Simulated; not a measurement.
Reactions of AlBr$_{2}$F (`[F][Al]([Br])[Br]`).

Isolated molecules relaxed with PBE0-D4/def2-TZVP; ΔE leaves out vibrations. CCSD(T)/CBS adds triple-zeta CCSD(T) − MP2 to the extrapolated MP2 energy (def2 sets, frozen cores). Functionals use def2-TZVPP. Elements past krypton have def2 core potentials. For Br, Ge, Te outer-core shells are correlated without core-valence functions, which leaves a few kJ/mol of doubt a bond. Scalar relativity is left out up to krypton. One conformer a species, not always the lowest.

```tsv
reaction	CCSD(T)/CBS(def2) (eV)
`[F][Al]([Br])[Br]` + `CC(=N)S` → `[SH][Al]([Br])[Br]` + `CC(=N)F`	0.76
`[F][Al]([Br])[Br]` + `F[CH2][GeH2][SH]` → `[F][Al]([SH])[Br]` + `F[CH2][GeH2][Br]`	?
`[F][Al]([Br])[Br]` + `CC(C)[TeH]` → `[CH3][Al]([Br])[Br]` + `CC(F)[TeH]`	2.27
`[F][Al]([Br])[Br]` + `CN[SiH](C)N` → `C[NH][Al]([F])[Br]` + `C[SiH](N)Br`	0.12
`[F][Al]([Br])[Br]` + `CO[Si](O)(Cl)Br` → `C[O][Al]([F])[Br]` + `O[Si](Cl)(Br)Br`	0.55
`[F][Al]([Br])[Br]` + `[NH2][Ge]([Cl])([Cl])[Cl]` → `[NH2][Al]([Br])[Br]` + `[F][Ge]([Cl])([Cl])[Cl]`	0.51
`[F][Al]([Br])[Br]` + `C[Si](C)(Cl)C#N` → `[Cl][Al]([Br])[Br]` + `C[Si](C)(F)C#N`	?
```

Fill in the missing values. (Best estimate.)

Computed: `[F][Al]([Br])[Br]` + `F[CH2][GeH2][SH]` → `[F][Al]([SH])[Br]` + `F[CH2][GeH2][Br]`: +0.06 eV; `[F][Al]([Br])[Br]` + `C[Si](C)(Cl)C#N` → `[Cl][Al]([Br])[Br]` + `C[Si](C)(F)C#N`: -0.21 eV.

Largest T1 diagnostic: 0.013, for `CC(=N)S`.

Wall-clock times of runs on species here (4 to 15 atoms): PBE0-D4/def2-TZVPP single point (22 runs), 1.2 to 30 s each on 2 to 4 threads, plus one NVIDIA H100 GPU for one of the runs; PBE0-D4/def2-TZVP vibrational analysis (18 runs), 47 s to 5 min each on 2 to 4 threads. They ran on various AMD EPYC, Arm Neoverse and Intel Xeon processors (where recorded). Some hosts and some GPUs were shared with other jobs. The program was a development build.
